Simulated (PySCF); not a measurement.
C₅H₆O₂, SMILES C#CCC1OCO1.

Geometry optimised at PBE0-D3(BJ)/def2-SVP. The structure was generated by enumeration, and PubChem lists no compound with its InChIKey, so it may never have been made. The values are those of a single conformer.

Level of theory: r2SCAN/def2-TZVP in PySCF.

Symmetry labels are those of the subgroup Cs that the program uses (full group Cs).

Task: List the valence orbital energies around the gap with their symmetry. (An estimate is asked for; the answer gives what the named calculation found.)

Result: 
```csv
orbital,symmetry,energy (eV)
HOMO−7,A",-11.11
HOMO−6,A',-10.70
HOMO−5,A',-9.97
HOMO−4,A",-8.27
HOMO−3,A",-7.70
HOMO−2,A',-7.04
HOMO−1,A",-6.82
HOMO,A',-6.06
LUMO,A',0.10
LUMO+1,A",0.34
LUMO+2,A",0.62
LUMO+3,A',1.61
```
